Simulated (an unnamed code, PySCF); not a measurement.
Reaction R1 + R2 → P1 + P2, each structure at its B3LYP-D3(BJ)/def2-SVP stationary point, reached from a drawn start (curvature not checked).
R1: C14H10 (SMILES c1ccc2cc3ccccc3cc2c1), charge 0, multiplicity 1.
R2: C6H5 (SMILES [c]1ccccc1), charge 0, multiplicity 2.
P1: C14H9 (SMILES [c]1c2ccccc2cc2ccccc12), charge 0, multiplicity 2.
P2: C6H6 (SMILES c1ccccc1), charge 0, multiplicity 1.

```tsv
level	reaction energy (kcal/mol)	cost
HF/cc-pVDZ	-19.89	-
HF/cc-pVTZ	-19.86	-
HF/cc-pVQZ	-19.83	-
SVWN5/def2-TZVPP	0.97	×0.7
PBE/def2-TZVPP	0.38	×1
PBE-D3(BJ)/def2-TZVPP	0.60	×1
PBE-D4/def2-TZVPP	0.61	×1
BLYP/def2-TZVPP	0.05	×1
BLYP-D3(BJ)/def2-TZVPP	0.46	×1
BLYP-D4/def2-TZVPP	0.52	×1
r2SCAN/def2-TZVPP	0.64	×2
r2SCAN-D3(BJ)/def2-TZVPP	0.73	×2
r2SCAN-D4/def2-TZVPP	0.73	×2
B3LYP/def2-TZVPP	0.25	×2
B3LYP-D3(BJ)/def2-TZVPP	0.59	×2
B3LYP-D4/def2-TZVPP	0.60	×2
PBE0/def2-TZVPP	0.48	×2
PBE0-D3(BJ)/def2-TZVPP	0.68	×2
PBE0-D4/def2-TZVPP	0.70	×2
M06-2X/def2-TZVPP	0.76	-
wB97X-V/def2-TZVPP	0.72	×5
wB97M-V/def2-TZVPP	0.80	×5
MP2/cc-pVDZ	42.31	×1
MP2/cc-pVTZ	44.80	×3
MP2/cc-pVQZ	45.79	×10
MP2/CBS(cc-pVTZ, cc-pVQZ)	46.49	×20
SCS-MP2/cc-pVDZ	38.85	-
SCS-MP2/cc-pVTZ	41.67	-
SCS-MP2/cc-pVQZ	42.81	-
```

P less R. No zero-point or thermal terms; singlets are restricted closed shells; open shells are unrestricted.

Correlated levels freeze the cores. CBS(a, b) extrapolates the correlation energy as X⁻³ and adds the Hartree–Fock energy of set b.

Doubts at one or more of the structures used: a spin-contaminated determinant (HF/cc-pVDZ, HF/cc-pVTZ, HF/cc-pVQZ, MP2/cc-pVDZ, MP2/cc-pVTZ, MP2/cc-pVQZ, MP2/CBS(cc-pVTZ, cc-pVQZ), SCS-MP2/cc-pVDZ, SCS-MP2/cc-pVTZ, SCS-MP2/cc-pVQZ).

Run with the unnamed code (Gaussian basis) for Hartree–Fock, density functionals and correlated methods; PySCF for M06-2X and the D3/D4 terms. Each number belongs to the level named beside it.

Costs are rough ratios of core time to PBE/def2-TZVPP (about 2.0 min over the structures, on one shared machine); a dash marks a level with no comparable run of its own.

The unnamed code is a program for electronic structure.
